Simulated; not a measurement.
Results at the PBE0-D4/def2-TZVP geometry: LUMO energy (PBE/def2-TZVPP) -1.96 eV; LUMO energy (PBE0/def2-TZVPP) -1.23 eV; HOMO energy (PBE/def2-TZVPP) -5.09 eV.

Each molecule was computed in one conformer, which needn't be the lowest.

Question: Which molecule gave them?
A. `[F][Y]([F])[F]`
B. `C[N](C)[Y]([OH])[O][SiH3]`
C. `C[O][Y]([NH2])[NH2]`
D. `[CH3][Y]([NH2])[F]`

Answer: C. The others give `C[N](C)[Y]([OH])[O][SiH3]`: -2.33, -1.57, -4.73; `[F][Y]([F])[F]`: -3.13, -2.37, -8.60; `[CH3][Y]([NH2])[F]`: -2.46, -1.69, -5.35.

Wall times of runs on species here: PBE0-D4/def2-TZVP vibrational analysis (3 runs), 29 s to 7 min each. They ran on 2 to 4 threads of AMD EPYC or Arm Neoverse V1 (where recorded). Some shared hosts; development build.
